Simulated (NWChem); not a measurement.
```json
[
 {"": "A", "SMILES": "[Cl][ZrH]([Cl])[Cl]", "formula": "ZrHCl3", "geometry optimised at": "PBE0/def2-SVP"},
 {"": "B", "SMILES": "[Cl][HfH]([Cl])[Cl]", "formula": "HfHCl3", "geometry optimised at": "PBE0/def2-SVP"},
 {"": "C", "SMILES": "[TiH]([Cl])([Cl])[Cl]", "formula": "TiHCl3", "geometry optimised at": "PBE0/def2-SVP"},
 {"": "D", "SMILES": "O[Se][SeH]", "formula": "H2Se2O", "geometry optimised at": "PBE0/def2-SVP"}
]
```

### Question
Rank by static isotropic polarisability, lowest first, as NWChem gives it at PBE/def2-SVPD; def2 core potentials past Kr. Flexible species stand in one conformer each, which need not be the lowest.

### Answer
D (66.9 bohr³), C (83.6 bohr³), B (86.8 bohr³), A (89.0 bohr³)
